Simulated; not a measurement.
The numbers below are computed, except where a source is named.
Ra2+, 86 electrons, occupied as [Rn] (the NIST ground configuration).

Level of theory: scalar-relativistic Kohn-Sham, PBE, spin-polarised, spherical densities, point nucleus; hard spherical wall at 6 bohr (a radial shooting solver on a logarithmic mesh with Libxc functionals).

Energy parts (hartree):
total: -24973.7362
kinetic: 28896.7408
electron-nucleus: -62797.1706
Hartree: 9362.6727
exchange-correlation: -435.9790

Orbitals (lengths in bohr, moments of r in powers of bohr; <r^-3> diverges for s and p1/2; r(max) is where P^2 peaks; r(90%) holds 90 % of the orbital's charge):
| orbital | occ. | eigenvalue (hartree) | r(max) | r(90%) | <1/r> | <r^-3> |
|---|---|---|---|---|---|---|
| 1s | 2 | -3831.357 | 0.008771 | 0.0268 | 113.8 | - |
| 2s | 2 | -704.4782 | 0.05161 | 0.0954 | 26.77 | - |
| 2p | 6 | -593.3412 | 0.04364 | 0.0922 | 22.83 | 39440 |
| 3s | 2 | -175.0910 | 0.1458 | 0.232 | 9.896 | - |
| 3p | 6 | -143.8853 | 0.1476 | 0.241 | 8.773 | 9402 |
| 3d | 10 | -115.0297 | 0.1204 | 0.226 | 8.180 | 1084 |
| 4s | 2 | -43.30142 | 0.3258 | 0.492 | 4.297 | - |
| 4p | 6 | -33.09624 | 0.3463 | 0.533 | 3.815 | 2409 |
| 4d | 10 | -22.22207 | 0.3502 | 0.569 | 3.443 | 250.5 |
| 4f | 14 | -10.46945 | 0.3080 | 0.605 | 3.086 | 54.32 |
| 5s | 2 | -9.36432 | 0.6885 | 1.03 | 1.892 | - |
| 5p | 6 | -6.31982 | 0.7652 | 1.18 | 1.634 | 526.9 |
| 5d | 10 | -2.99613 | 0.8810 | 1.46 | 1.322 | 42.32 |
| 6s | 2 | -1.73417 | 1.517 | 2.38 | 0.7811 | - |
| 6p | 6 | -1.05118 | 1.828 | 2.96 | 0.6213 | 76.96 |
| 7s | 0 | -0.41454 | 3.451 | 4.61 | 0.3692 | - |
| 6d | 0 | -0.41034 | 2.619 | 4.15 | 0.4243 | 3.926 |
| 5f | 0 | -0.29343 | 1.429 | 3.47 | 0.6404 | 2.225 |

The highest occupied level is 6p at -28.604 eV. The pressure on the wall is 0.296 GPa. Summed over all electrons, <r^2> = 57.64 bohr^2, which gives a Langevin (diamagnetic) susceptibility term of -45.6 x 10^-6 cm^3/mol. The density falls to 0.001 e/bohr^3 at r = 3.91 bohr.

The run behind this took 0.37 s of wall time on one thread (processor not recorded).
